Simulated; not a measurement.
Lr XVII, configuration [Hg] 5f7. All-electron calculation, scalar-relativistic Kohn-Sham, exchange-only LDA, spin-polarised, spherical densities, point nucleus; open shells are filled with parallel spins first (spin-orbit coupling, left out, can overturn this in heavy ions). Program: a radial shooting solver on a logarithmic mesh with Libxc functionals.

Normalised radial functions P(r) = r R(r), r in bohr:

```
   r/bohr * 5p up, o 6s down, + 5f down (the largest magnitude, 1.49, reaches the edge; | marks zero, & curves that meet)
 0.001967                             &  o
 0.002603                             +* o
 0.003444                             +* o
 0.004521                             + *o
 0.005981                             + *o
 0.007914                             + o *
  0.01047                             +o   *
  0.01385                            o+      *
  0.01819                          o  +       *
  0.02406                        o    +        *
  0.03184                        o    +       *
  0.04212                          o  |+  *
  0.05529                           * |o+
  0.07316                    *        |  +  o
   0.0968                 *           |     +o
   0.1281                       *     | o       +
   0.1695                      o      |       *    +
   0.2224                    o        |           +    *
   0.2943                             o     +   *
   0.3894                  *     +    |           o
   0.5152  *         +                |         o
   0.6817    * +               o      |
   0.8948        o+     *             |
    1.184         o       +       *   |
    1.567                    o   +   *|
    2.073                           o+*
    2.743                             &
```

5p up: eigenvalue -634.18 eV, 3 radial nodes at r = 0.0512, 0.146, 0.340 bohr, <r> = 0.601 bohr, 90 % of the charge inside 0.850 bohr. 6s down: eigenvalue -343.97 eV, 5 radial nodes at r = 0.0123, 0.0522, 0.135, 0.293, 0.612 bohr, <r> = 1.02 bohr, 90 % of the charge inside 1.42 bohr. 5f down (empty): eigenvalue -302.62 eV, 1 radial node at r = 0.346 bohr, <r> = 0.795 bohr, 90 % of the charge inside 1.17 bohr.

Timing: the calculation behind this took 0.36 s on one thread (processor not recorded).
